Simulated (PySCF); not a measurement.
Here is a job for PySCF.
```python
from pyscf import gto, scf, dft

mol = gto.Mole()
mol.atom = '''
    As   -0.00000000   -0.00000000   -0.04454376
    H     0.00000000    0.00000000    1.46994393
'''
mol.basis = 'def2-svp'
mol.spin = 2
mol.verbose = 4
mol.build()

mf = dft.UKS(mol)
mf.xc = 'pbe'
mf.kernel()
```

Q: Estimate the dipole moment that PBE/def2-SVP (PySCF) returns for this input.

A: 0.31 D

Q: Estimate the HOMO energy that PBE/def2-SVP returns for this input.

A: -5.70 eV

Q: Estimate the total energy that PBE/def2-SVP returns for this input.

A: -2235.8012 Eh

Q: Estimate the <S^2> that PBE/def2-SVP returns for this input.

A: 2.004

Q: What number of basis functions does PBE/def2-SVP give?

A: 37

These values belong to the state on which the SCF converged, which isn't shown to be the lowest.
